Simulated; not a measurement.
Basis sets compared for Cu(NCMe)(SMe) (C₃H₆CuNS). Total charge 0; singlet. Geometry r2SCAN-D4/def2-SVP. The program on 4 threads of Arm Neoverse V2 on a shared host; times are rough, and most runs start from earlier orbitals.

```xyz
12

Cu   -0.638   -0.720   -0.569
N     0.866   -0.562    0.439
C     1.830   -0.458    1.085
C     3.029   -0.335    1.886
H     3.581   -1.287    1.881
H     2.773   -0.081    2.926
H     3.683    0.452    1.479
S    -2.385   -0.979   -1.755
C    -3.062    0.728   -1.822
H    -3.325    1.111   -0.824
H    -3.983    0.697   -2.425
H    -2.368    1.434   -2.302
```

HSE06 is defined as in plane-wave codes, on full-range PBE exchange.

Binding counts from free atoms (Cu doublet, N quartet, C triplet, H doublet, S triplet) in the same basis, without a counterpoise term.

```tsv
level	functions	energy (Eh)	HOMO (eV)	LUMO (eV)	binding per atom (eV)	wall time
PBE-D4/def2-SVP	135	-2210.3110	-3.71	-1.62	4.13	1.3 s
PBE-D4/def2-TZVP	242	-2210.8976	-4.00	-1.83	4.08	2.7 s
PBE0-D4/def2-SVP	135	-2210.3567	-4.66	-0.77	4.01	2 s
PBE0-D4/def2-TZVP	242	-2210.9289	-4.93	-0.94	3.96	4.8 s
HSE06-D4/def2-TZVP (with forces)	242	-2210.9084	-4.54	-1.31	3.96	7 s
```

(1) Estimate the rows for PBE-D4/def2-TZVPD, PBE0-D4/def2-TZVPD, HSE06-D4/def2-TZVPD.

Results:

(1) 
```csv
level,functions,energy (Eh),HOMO (eV),LUMO (eV),binding per atom (eV),wall time
PBE-D4/def2-TZVPD,296,-2210.9015,-4.13,-1.92,4.08,4.3 s
PBE0-D4/def2-TZVPD,296,-2210.9320,-5.04,-1.04,3.96,6.5 s
HSE06-D4/def2-TZVPD,296,-2210.9115,-4.65,-1.41,3.97,7.5 s
```
